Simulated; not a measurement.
The uranium ion U7+, 85 electrons, occupied as [Hg] 6p5.

All-electron calculation, non-relativistic Kohn-Sham, TPSS, spin-polarised, spherical densities, point nucleus; open shells are filled with parallel spins first (spin-orbit coupling, left out, can overturn this in heavy ions); meta-GGA in the generalised Kohn-Sham scheme; relativity is left out, which matters for an element this heavy. Program: a radial shooting solver on a logarithmic mesh with Libxc functionals.

Energy parts (eV):
part                       energy
total                  -698168.13
kinetic                 698033.17
electron-nucleus      -1648180.36
Hartree                 263707.93
exchange-correlation    -11728.86

Orbitals (lengths in bohr, moments of r in powers of bohr):
orbital  occ.  eigenvalue (eV)      <r>
1s up       1        -100599.3  0.01643
1s down     1        -100599.3  0.01643
2s up       1        -17519.27  0.06878
2s down     1        -17519.25  0.06878
2p up       3        -16947.40  0.05801
2p down     3        -16947.36  0.05801
3s up       1        -4484.957   0.1712
3s down     1        -4484.931   0.1712
3p up       3        -4206.275   0.1624
3p down     3        -4206.238   0.1624
3d up       5        -3687.555   0.1408
3d down     5        -3687.519   0.1408
4s up       1        -1201.876   0.3653
4s down     1        -1201.836   0.3653
4p up       3        -1073.196   0.3649
4p down     3        -1073.148   0.3649
4d up       5        -834.0717   0.3613
4d down     5        -834.0158   0.3613
4f up       7        -503.8450   0.3483
4f down     7        -503.7829   0.3483
5s up       1        -333.9626   0.7515
5s down     1        -333.8478   0.7516
5p up       3        -283.9171   0.7819
5p down     3        -283.8005   0.7819
5d up       5        -196.2407   0.8619
5d down     5        -196.0790   0.8611
6s up       1        -114.2190    1.539
6s down     1        -113.1759    1.538
6p up       3         -97.6816    1.652
6p down     2         -96.6308    1.654

The highest occupied level is 6p down at -96.631 eV. The density falls to 0.001 e/bohr^3 at r = 3.16 bohr. Summed over all electrons, <r^2> = 39.31 bohr^2, which gives a Langevin (diamagnetic) susceptibility term of -31.1 x 10^-6 cm^3/mol. The spin density at the nucleus is -0.3612 e/bohr^3 (1s -0.0627, 2s 0.0344, 3s 0.0595, 4s 0.0565, 5s 0.3200, 6s -0.7689). Spin moment in Bohr magnetons: 1. The electron density at the nucleus is 5.622e+05 e/bohr^3. For comparison, the ionisation energy in NIST's Atomic Spectra Database is 101 eV (theoretical). In exact Kohn-Sham theory the highest level is minus the ionisation energy, but local and semilocal functionals leave it too shallow, through self-interaction and a potential that decays too fast; potentials with the right tail come closer.

The calculation behind this took 0.23 s (wall time) on one thread (processor not recorded).
